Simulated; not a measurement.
Values are calculated unless marked as measured or tabulated.
All-electron atom: Po48+ in [Kr] (the NIST ground configuration).

Code: a radial shooting solver on a logarithmic mesh with Libxc functionals. Model: Dirac Kohn-Sham, exchange-only PBE, spin-unpolarised, spherical densities, finite nucleus; Fermi nuclear charge, rms radius 5.5628 fm.

Energy parts (Ry):
| part | energy |
|---|---|
| total | -41219.5864 |
| kinetic | 48932.3838 |
| electron-nucleus | -97719.8664 |
| Hartree | 8180.2403 |
| exchange | -612.3440 |

Orbitals (lengths in bohr, moments of r in powers of bohr; r(max) is where P^2 peaks; r(90%) holds 90 % of the orbital's charge):
| orbital | occ. | eigenvalue (Ry) | <1/r> | r(90%) | <r^2> | r(max) |
|---|---|---|---|---|---|---|
| 1s1/2 | 2 | -7019.245 | 105.1 | 0.0285 | 0.0003358 | 0.009480 |
| 2s1/2 | 2 | -1414.077 | 26.14 | 0.102 | 0.005010 | 0.05547 |
| 2p1/2 | 2 | -1367.216 | 26.09 | 0.0886 | 0.003510 | 0.04040 |
| 2p3/2 | 4 | -1186.454 | 20.54 | 0.101 | 0.004681 | 0.04833 |
| 3s1/2 | 2 | -473.2128 | 9.719 | 0.244 | 0.03161 | 0.1551 |
| 3p1/2 | 2 | -452.4444 | 9.630 | 0.235 | 0.02856 | 0.1442 |
| 3p3/2 | 4 | -410.4854 | 8.179 | 0.257 | 0.03434 | 0.1597 |
| 3d3/2 | 4 | -377.2549 | 8.062 | 0.230 | 0.02589 | 0.1235 |
| 3d5/2 | 6 | -368.2939 | 7.745 | 0.236 | 0.02743 | 0.1277 |
| 4s1/2 | 2 | -222.0539 | 4.642 | 0.473 | 0.1256 | 0.3297 |
| 4p1/2 | 2 | -212.9330 | 4.568 | 0.471 | 0.1231 | 0.3243 |
| 4p3/2 | 4 | -199.1724 | 4.072 | 0.502 | 0.1406 | 0.3488 |

The highest occupied level is 4p3/2 at -2709.9 eV. The electron density at the nucleus is 3.221e+06 e/bohr^3.

Cost: the run behind this took 0.07 s (wall time) on one thread (processor not recorded).
